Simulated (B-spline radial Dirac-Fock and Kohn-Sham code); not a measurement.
## Elastic and transport cross sections of francium for electrons

The computed values come from a radial finite-basis atomic code: relativistic (Dirac) partial waves in the static field of the Dirac-Fock atom with Furness-McCarthy exchange, without polarisation or absorption potentials. σ_tr1 and σ_tr2 weight the cross section with 1 − P₁ and 1 − P₂ of cos θ; "backward" is the share scattered beyond 90°.

```tsv
energy (eV)	σ (a₀²)	σ_tr1 (a₀²)	σ_tr2 (a₀²)	σ/σ_tr1	backward (%)
6750	5.19	0.315	0.428	16.5	2.0
8090	4.68	0.246	0.353	19.0	1.7
10000	4.14	0.184	0.278	22.5	1.4
10200	4.09	0.179	0.272	22.9	1.3
11200	3.87	0.157	0.244	24.7	1.2
14200	3.36	0.112	0.183	30.0	0.95
14600	?	?	?	?	?
14700	3.29	0.106	0.176	30.9	0.92
18000	2.91	0.0793	0.136	36.7	0.75
19100	2.81	0.0728	0.126	38.5	0.70
20000	2.73	0.0680	0.119	40.1	0.67
```

**Question.** Fill in the row for 14.6 keV.

**Answer.** σ = 3.30 a₀², σ_tr1 = 0.107 a₀², σ_tr2 = 0.177 a₀², σ/σ_tr1 = 30.8, backward 0.93 %. The ratio σ/σ_tr1 is roughly the number of elastic collisions that randomise the direction.
